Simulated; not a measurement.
The numbers below are computed, except where a source is named.
Species: Ts I. Configuration: [Rn] 5f14 6d10 7s2 7p5 (a chosen configuration; the ground configuration is not known).

Level of theory: scalar-relativistic Kohn-Sham, LDA (Slater exchange, VWN5 correlation), spin-polarised, spherical densities, finite nucleus; open shells are filled with parallel spins first (spin-orbit coupling, left out, can overturn this in heavy ions); Fermi nuclear charge, rms radius 6.13 fm (estimated from 0.836 A^(1/3) + 0.57 fm); hard spherical wall at 2 bohr (a radial shooting solver on a logarithmic mesh with Libxc functionals).

Energy parts (hartree):
| part | energy |
|---|---|
| total | -52830.6363 |
| kinetic | 73152.9495 |
| electron-nucleus | -144107.4605 |
| Hartree | 18849.4395 |
| exchange-correlation | -725.5648 |

Orbitals (lengths in bohr, moments of r in powers of bohr; r(90%) holds 90 % of the orbital's charge):
| orbital | occ. | eigenvalue (hartree) | <r^4> | <1/r> | r(90%) | <r> |
|---|---|---|---|---|---|---|
| 1s up | 1 | -7974.870 | 4.642e-08 | 211.5 | 0.0173 | 0.008973 |
| 1s down | 1 | -7974.866 | 4.642e-08 | 211.5 | 0.0173 | 0.008973 |
| 2s up | 1 | -1658.628 | 5.460e-06 | 49.85 | 0.0601 | 0.03777 |
| 2s down | 1 | -1658.626 | 5.460e-06 | 49.85 | 0.0601 | 0.03777 |
| 2p up | 3 | -1202.073 | 7.372e-06 | 33.36 | 0.0647 | 0.03922 |
| 2p down | 3 | -1202.070 | 7.372e-06 | 33.36 | 0.0647 | 0.03922 |
| 3s up | 1 | -447.1089 | 0.0001972 | 17.49 | 0.147 | 0.09929 |
| 3s down | 1 | -447.1062 | 0.0001972 | 17.49 | 0.147 | 0.09929 |
| 3p up | 3 | -326.1229 | 0.0003180 | 13.09 | 0.166 | 0.1106 |
| 3p down | 3 | -326.1201 | 0.0003180 | 13.09 | 0.166 | 0.1106 |
| 3d up | 5 | -259.4594 | 0.0002615 | 11.66 | 0.159 | 0.1026 |
| 3d down | 5 | -259.4568 | 0.0002615 | 11.66 | 0.159 | 0.1026 |
| 4s up | 1 | -128.4646 | 0.003661 | 7.605 | 0.303 | 0.2117 |
| 4s down | 1 | -128.4611 | 0.003660 | 7.605 | 0.303 | 0.2117 |
| 4p up | 3 | -89.41951 | 0.006363 | 5.978 | 0.348 | 0.2419 |
| 4p down | 3 | -89.41588 | 0.006363 | 5.978 | 0.348 | 0.2419 |
| 4d up | 5 | -64.14310 | 0.007785 | 5.316 | 0.368 | 0.2502 |
| 4d down | 5 | -64.13934 | 0.007785 | 5.316 | 0.368 | 0.2502 |
| 4f up | 7 | -41.55163 | 0.006884 | 4.939 | 0.358 | 0.2364 |
| 4f down | 7 | -41.54804 | 0.006884 | 4.939 | 0.358 | 0.2364 |
| 5s up | 1 | -32.73560 | 0.05127 | 3.618 | 0.583 | 0.4148 |
| 5s down | 1 | -32.72954 | 0.05126 | 3.618 | 0.583 | 0.4148 |
| 5p up | 3 | -19.59861 | 0.09953 | 2.881 | 0.689 | 0.4872 |
| 5p down | 3 | -19.59245 | 0.09950 | 2.881 | 0.689 | 0.4872 |
| 5d up | 5 | -10.27532 | 0.1696 | 2.457 | 0.789 | 0.5487 |
| 5d down | 5 | -10.26819 | 0.1695 | 2.458 | 0.789 | 0.5486 |
| 5f up | 7 | -1.92422 | 0.3667 | 2.018 | 0.965 | 0.6419 |
| 5f down | 7 | -1.91550 | 0.3662 | 2.019 | 0.964 | 0.6418 |
| 6s up | 1 | -4.61267 | 0.8440 | 1.646 | 1.18 | 0.8403 |
| 6s down | 1 | -4.60047 | 0.8436 | 1.646 | 1.18 | 0.8402 |
| 6p up | 3 | -1.04369 | 1.758 | 1.272 | 1.43 | 1.027 |
| 6p down | 3 | -1.03093 | 1.755 | 1.273 | 1.43 | 1.027 |
| 6d up | 5 | 1.69832 | 2.742 | 1.084 | 1.57 | 1.169 |
| 6d down | 5 | 1.71329 | 2.735 | 1.085 | 1.57 | 1.169 |
| 6f up | 0 | 4.49136 | 3.608 | 1.036 | 1.66 | 1.250 |
| 6f down | 0 | 4.50984 | 3.600 | 1.037 | 1.66 | 1.250 |
| 7s up | 1 | 2.86754 | 3.938 | 1.092 | 1.68 | 1.274 |
| 7s down | 1 | 2.88940 | 3.932 | 1.093 | 1.68 | 1.274 |
| 7p up | 3 | 5.39236 | 4.143 | 1.147 | 1.72 | 1.255 |
| 7p down | 2 | 5.41698 | 4.142 | 1.147 | 1.72 | 1.255 |
| 7d up | 0 | 8.22488 | 3.988 | 1.211 | 1.74 | 1.211 |
| 7d down | 0 | 8.24749 | 3.992 | 1.210 | 1.74 | 1.212 |

The highest occupied level is 7p down at 147.40 eV. The configuration is held as typed, so some empty levels lie below it. The spin density at the nucleus is -49.40 e/bohr^3 (1s -20.01, 2s 7.60, 3s 5.04, 4s 0.77, 5s 0.68, 6s -6.10, 7s -37.39). Spin moment in Bohr magnetons: 1. The density falls to 0.001 e/bohr^3 at r = 1.98 bohr. The electron density at the nucleus is 6.485e+07 e/bohr^3 (large components only). Summed over all electrons, <r^2> = 50.23 bohr^2, which gives a Langevin (diamagnetic) susceptibility term of -39.8 x 10^-6 cm^3/mol.

Timing: the run behind this took 0.43 s (wall time) on one thread (processor not recorded).
